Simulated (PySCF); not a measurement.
C4H12N2Sb (SMILES C[N](C)[Sb][N](C)C), doublet, at a GFN2-xTB geometry (the spin is typed, not shown lowest) (all electrons, no relativity). Base run: PBE0/STO-3G (PySCF).

The PySCF input:
```python
from pyscf import gto, scf, dft

mol = gto.Mole()
mol.atom = '''
    Sb    0.23764680   -0.09261147    0.77843802
    N    -0.52305611    1.56822298   -0.16899013
    C    -0.73621053    1.60312201   -1.58608888
    C    -0.18680246    2.84829050    0.38618458
    H    -1.57698239    2.26545250   -1.81429636
    H     0.14248226    1.97216852   -2.13270682
    H    -0.97408735    0.59766838   -1.92268459
    H     0.72834947    3.26937282   -0.05140883
    H    -1.00165608    3.55544295    0.20457249
    H    -0.04366713    2.75342243    1.46142684
    N    -0.20021421   -1.32754175   -0.84810534
    C    -0.78307819   -2.59928286   -0.49728625
    C     0.87981648   -1.50517900   -1.79027345
    H    -1.21864367   -3.05064239   -1.39312358
    H    -0.05339321   -3.31042188   -0.08556942
    H    -1.57529242   -2.44540605    0.23285111
    H     1.65872818   -2.18868820   -1.42397002
    H     0.48088329   -1.92113436   -2.72027085
    H     1.33383221   -0.54052244   -2.01070625
'''
mol.basis = 'sto-3g'
mol.spin = 1
mol.verbose = 4
mol.build()

mf = dft.UKS(mol)
mf.xc = 'pbe0'
mf.kernel()
mf.analyze()
```

The base run was repeated with changes; each row names its change, and settings that it needs were set with it.

| change | ΔE vs base (µEh) | SCF cycles | <S^2> |
|---|---|---|---|
| base | 0.0 | 12 | 0.752 |
| diis_space = 4 | 0.0 | 13 | 0.752 |
| solver = newton; init_guess = 1e | 0.0 | - | 0.752 |
| init_guess = huckel | 0.0 | 13 | 0.752 |
| conv_tol = 1e-4 | 18.5 | 6 | 0.752 |
| diis_space = 12 | 0.0 | 12 | 0.752 |
| level_shift = 0.1 (with mf.max_cycle = 100) | 0.0 | 14 | 0.752 |
| conv_tol = 1e-11 | 0.0 | 23 | 0.752 |
| conv_tol_grad = 1e-7 | 0.0 | 15 | 0.752 |
| init_guess = 1e | 0.0 | 19 | 0.752 |
| diis = off; damp = 0.6 (with mf.diis_start_cycle = 200; with mf.max_cycle = 150) | 0.0 | 30 | 0.752 |
| DIIS = ADIIS | 0.0 | 17 | 0.752 |
| solver = newton | 0.0 | - | 0.752 |

Open shells are given as the SCF converged; they aren't shown to be the lowest states, and a large step between rows can be another state.
